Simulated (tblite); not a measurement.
Compound: C6H5AlCl2.
Atom-mapped SMILES: `[CH2:1]=[C:2]1[CH:3]=[CH:4][CH:5]=[C:6]1[Al:7]([Cl:8])[Cl:9]` (hydrogens: H10, H11 on C1; H12 on C3; H13 on C4; H14 on C5)

Computed with GFN2-xTB (tblite), gas phase: L-BFGS steps from a force-field or distance-geometry start until the largest atomic force falls under 0.01 eV/Å.

At the end of the run (lengths in Å): Al7–Cl8 2.035, Al7–Cl9 2.036, C6–Al7 1.960, C5=C6 1.362, C3=C4 1.347, C2–C6 1.478, C3–H12 1.074, Cl8–Al7–Cl9 117.7°, C6–Al7–Cl9 124.3°, C1–C2–C3 127.5°, C6–Al7–Cl8 118.0°, C1–C2–C3–C4 180°, C2–C3–C4–C5 0°, C3–C4–C5–C6 0°.

**Question.** These geometries were met on the way; a selection of coordinates is given. Order them by energy above the end point, lowest first.
A. Al7–Cl8 2.040, Al7–Cl9 2.040, C6–Al7 1.956, C5=C6 1.363, C3=C4 1.347, C2–C6 1.475, C3–H12 1.076, Cl8–Al7–Cl9 118.6°, C6–Al7–Cl9 122.0°, C1–C2–C3 125.5°, C6–Al7–Cl8 119.4°, C1–C2–C3–C4 180°, C2–C3–C4–C5 0°, C3–C4–C5–C6 0°
B. Al7–Cl8 2.123, Al7–Cl9 2.124, C6–Al7 2.003, C5=C6 1.383, C3=C4 1.356, C2–C6 1.480, C3–H12 1.070, Cl8–Al7–Cl9 121.0°, C6–Al7–Cl9 120.3°, C1–C2–C3 125.9°, C6–Al7–Cl8 118.7°, C1–C2–C3–C4 180°, C2–C3–C4–C5 1°, C3–C4–C5–C6 -1°
C. Al7–Cl8 2.047, Al7–Cl9 2.048, C6–Al7 2.003, C5=C6 1.365, C3=C4 1.344, C2–C6 1.484, C3–H12 1.077, Cl8–Al7–Cl9 121.1°, C6–Al7–Cl9 120.6°, C1–C2–C3 126.1°, C6–Al7–Cl8 118.3°, C1–C2–C3–C4 180°, C2–C3–C4–C5 0°, C3–C4–C5–C6 0°
D. Al7–Cl8 2.211, Al7–Cl9 2.209, C6–Al7 1.987, C5=C6 1.326, C3=C4 1.314, C2–C6 1.466, C3–H12 1.094, Cl8–Al7–Cl9 119.0°, C6–Al7–Cl9 121.7°, C1–C2–C3 126.6°, C6–Al7–Cl8 119.3°, C1–C2–C3–C4 180°, C2–C3–C4–C5 2°, C3–C4–C5–C6 -2°
E. Al7–Cl8 2.016, Al7–Cl9 2.019, C6–Al7 2.039, C5=C6 1.361, C3=C4 1.344, C2–C6 1.497, C3–H12 1.079, Cl8–Al7–Cl9 123.0°, C6–Al7–Cl9 119.7°, C1–C2–C3 126.8°, C6–Al7–Cl8 117.4°, C1–C2–C3–C4 180°, C2–C3–C4–C5 0°, C3–C4–C5–C6 0°

**Answer.** A (0.013 eV), C (0.036 eV), E (0.077 eV), B (0.183 eV), D (0.520 eV).

| step | E above end (eV) | rms distance from the end, all atoms (Å) | largest force (eV/Å) | rms shift of all bonds from the end (Å) |
| --- | --- | --- | --- | --- |
| 6 | 0.013 | 0.030 | 0.484 | 0.003 |
| 5 | 0.036 | 0.040 | 0.420 | 0.013 |
| 3 | 0.077 | 0.044 | 1.297 | 0.023 |
| 2 | 0.183 | 0.060 | 1.303 | 0.036 |
| 0 | 0.520 | 0.080 | 2.284 | 0.068 |

Rows stand in the order of the answer.

Cost: the GFN2-xTB geometry optimisation behind this (14 atoms in its input) took 0.34 s of wall time on one thread of Arm Neoverse V1, with a peak memory of 0.18 GiB. The host was shared with other jobs.
